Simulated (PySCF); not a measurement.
B(H)(Cl)2(MeCN) (C2H4BCl2N), SMILES CC#N.ClBCl (of its parts, which are bonded in the computed structure), neutral, multiplicity 1.

Geometry optimised at B3LYP-D3(BJ)/def2-SVP. The structure was generated by enumeration; whether it is a known compound was not checked.

Level of theory: M06-2X/def2-TZVP run with PySCF.

Symmetry labels are those of the subgroup Cs that the program uses (full group Cs).

Problem. List the valence orbital energies around the gap with their symmetry. (An estimate is asked for; the answer gives what the named calculation found.)

Solution. 
```
orbital  symmetry  energy (eV)
-------  --------  -----------
HOMO−7         A"       -13.67
HOMO−6         A'       -13.41
HOMO−5         A'       -11.47
HOMO−4         A"       -11.24
HOMO−3         A'        -9.69
HOMO−2         A"        -9.39
HOMO−1         A"        -8.97
HOMO           A'        -8.86
LUMO           A"        -0.32
LUMO+1         A'        -0.26
LUMO+2         A'         0.45
LUMO+3         A'         2.43
```
